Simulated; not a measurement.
H4AlSSi, SMILES `[SiH3][Al-][SH]` (charge -1, multiplicity 3).

Z-matrix (Å, degrees):
```
Si
H 1 1.5021
H 1 1.5078 2 103.33
H 1 1.5088 2 103.30 3 105.67
Al 1 2.4610 2 110.05 3 -127.24
S 5 2.3117 1 117.92 2 178.83
H 6 1.3461 5 99.52 1 90.62
```
Charge -1, spin multiplicity 3.

Question: Give the CASSCF energy and the corrected energy for the program with frozen-core SC-NEVPT2@CASSCF(2e,2o)/aug-cc-pVTZ // B3LYP-D3(BJ)/def2-TZVPD.

Answer: 
CASSCF energy: -930.7779 Ha
corrected energy: -931.1586 Ha
